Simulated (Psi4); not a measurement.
The Psi4 input:
```
memory 2 GB

molecule {
0 1
N     0.84063889   -1.21868002   -0.43521389
C    -0.07340802   -0.30783895   -0.02671367
N    -1.31379611   -0.76552040    0.26302879
S     0.30715846    1.28807913    0.11177703
H     0.67514581   -2.20504393   -0.31991705
H     1.79486212   -0.90665769   -0.49376199
H    -1.60346404   -1.68788922   -0.01790421
H    -2.02853056   -0.07323863    0.40872847
}

set {
  basis 6-31g*
}

energy('pbe')
print_variables()
```

Problem. What does this run give for the dipole moment, number of basis functions, nuclear repulsion energy, total energy?

Solution. 
The dipole moment is 5.38 D, the number of basis functions is 72 and the nuclear repulsion energy comes out as 158.6415 Eh. The total energy comes out as -547.848025 Ha.
